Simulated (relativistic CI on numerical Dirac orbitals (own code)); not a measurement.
Slater and spin-orbit integrals, Bh⁵⁸⁺

Computed by Dirac-Coulomb-Breit CI, KLI orbitals optimised for each configuration, model QED, unscaled Slater integrals (own radial code, finite nucleus).

Slater integrals F^k, G^k are unscaled and averaged over j, outside the closed core [Ar] 3d10; ζ comes from projecting the Hamiltonian with its Breit term on Σ l·s of the shell.

- 4s²4p⁶4d¹⁰4f³: F^2(4f,4f) = 447220, F^4(4f,4f) = 294080, F^6(4f,4f) = 215930, ζ(4f) = 80651 cm⁻¹; <r>(4f) = 0.2393, <r^2>(4f) = 0.06481 (bohr units).
- 4s²4p⁶4d⁹4f⁴: ζ(4d) = 367790, F^2(4f,4f) = 446640, F^4(4f,4f) = 293680, F^6(4f,4f) = 215630, F^2(4d,4f) = 386390, F^4(4d,4f) = 250200, G^1(4d,4f) = 378530, G^3(4d,4f) = 265980, G^5(4d,4f) = 196930, ζ(4f) = 80201 cm⁻¹; <r>(4d) = 0.2602, <r^2>(4d) = 0.07766, <r>(4f) = 0.2396, <r^2>(4f) = 0.06496 (bohr units).
- 4s²4p⁵4d¹⁰4f⁴: ζ(4p) = 3.4405e+06, F^2(4f,4f) = 446650, F^4(4f,4f) = 293690, F^6(4f,4f) = 215640, F^2(4p,4f) = 395260, G^2(4p,4f) = 306740, G^4(4p,4f) = 226590, ζ(4f) = 80013 cm⁻¹; <r>(4p) = 0.2555, <r^2>(4p) = 0.07452, <r>(4f) = 0.2396, <r^2>(4f) = 0.06496 (bohr units).

Averages of the first 10 configurations, taken without configuration mixing, which lowers the lowest level and can move excited configurations by several eV; other configurations of the list can lie among them:

```json
{"Configuration": "4s²4p⁶4d¹⁰4f³", "Parity": "odd", "States": "364", "Average energy above the lowest level (eV)": "71.3"}
{"Configuration": "4s²4p⁶4d⁹4f⁴", "Parity": "even", "States": "10010", "Average energy above the lowest level (eV)": "527.6"}
{"Configuration": "4s²4p⁵4d¹⁰4f⁴", "Parity": "odd", "States": "6006", "Average energy above the lowest level (eV)": "1150.2"}
{"Configuration": "4s²4p⁶4d¹⁰4f²5s", "Parity": "even", "States": "182", "Average energy above the lowest level (eV)": "723.3"}
{"Configuration": "4s²4p⁶4d¹⁰4f²5p", "Parity": "odd", "States": "546", "Average energy above the lowest level (eV)": "1001.2"}
{"Configuration": "4s²4p⁶4d¹⁰4f5s²", "Parity": "odd", "States": "14", "Average energy above the lowest level (eV)": "1394.5"}
{"Configuration": "4s4p⁶4d¹⁰4f⁴", "Parity": "even", "States": "2002", "Average energy above the lowest level (eV)": "1800.7"}
{"Configuration": "4s²4p⁶4d⁹4f³5s", "Parity": "odd", "States": "7280", "Average energy above the lowest level (eV)": "1174.5"}
{"Configuration": "4s²4p⁶4d¹⁰4f5s5p", "Parity": "even", "States": "168", "Average energy above the lowest level (eV)": "1667.7"}
{"Configuration": "4s²4p⁶4d¹⁰4f²5d", "Parity": "even", "States": "910", "Average energy above the lowest level (eV)": "1271.8"}
```

Cost: the calculation behind this took 2.5 s of wall time on one thread (processor not recorded).
